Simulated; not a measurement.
Geometry (Å), basis def2-TZVPD:
```xyz
1

Pt     0.00000     0.00000     0.00000
```

Output of a run of the program:

```
Functional definition: PBE-QIDH
integrals: 0.01 GiB planned
260 factors; integrals over basis functions are off by at most 2.7e-4 eV
mean field: 0.11 GiB planned
mean field evaluation 1: about -3235.5696 eV, gradient 1.5e1 eV
mean field evaluation 2: about -3235.5707 eV, gradient 1.5e1 eV
mean field evaluation 4: about -3236.3533 eV, gradient 6.8e-1 eV
mean field evaluation 8: about -3236.3631 eV, gradient 1.4e-2 eV
mean field evaluation 16: about -3236.3632 eV, gradient 1.5e-4 eV
mean field evaluation 32: about -3236.3680 eV, gradient 1.6e-2 eV
mean field evaluation 64: about -3236.3656 eV, gradient 6.8e-2 eV
mean field evaluation 96: about -3236.3273 eV, gradient 3.1e0 eV
mean field evaluation 128: about -3236.3669 eV, gradient 2.5e-2 eV
mean field evaluation 160: about -3236.3534 eV, gradient 6.5e-1 eV
mean field evaluation 192: about -3235.5187 eV, gradient 8.1e-6 eV
mean field evaluation 224: about -3236.3680 eV, gradient 1.4e-6 eV
mean field evaluation 256: about -3235.8090 eV, gradient 5.8e-3 eV
mean field evaluation 288: about -3236.3637 eV, gradient 1.0e-2 eV
mean field evaluation 320: about -3155.5688 eV, gradient 3.7e1 eV
mean field evaluation 352: about -3236.3585 eV, gradient 6.2e-1 eV
mean field evaluation 384: about -3236.3680 eV, gradient 2.9e-3 eV
mean field evaluation 416: about -3236.3605 eV, gradient 1.4e0 eV
mean field -3236.36803616 eV, -118.9343316397 hartree, gradient 1.9e-6 eV, S^2 2.001222; 29 other end points of the search recorded, 0 dependent functions left out
4 core orbitals not correlated
reference -3236.36804609 eV, -118.9343320047 hartree; 6, 4 occupied and 33, 35 virtual orbitals, 260 factors
second order -7.02893307 eV of doubles, -0.00000000 eV of singles
Total energy: -3238.71102378 eV, -119.0204348466 hartree
```

Task: Write an input that produces this run.

Result: This is not unique; one that fits is 
Input:
```yaml
crystal:
  periodic: [false, false, false]
  atoms:
    - {symbol: Pt, position_ang: [0.00000000, 0.00000000, 0.00000000]}
basis:
  gaussian:
    orbitals: def2-TZVPD
hamiltonian:
  xc: {name: PBE-QIDH}
magnetization: {spin_polarized: true, initial_magnetization: 2}
correlation: {electrons: outside_noble_gas}
scf: {lower_state_search: full}
```
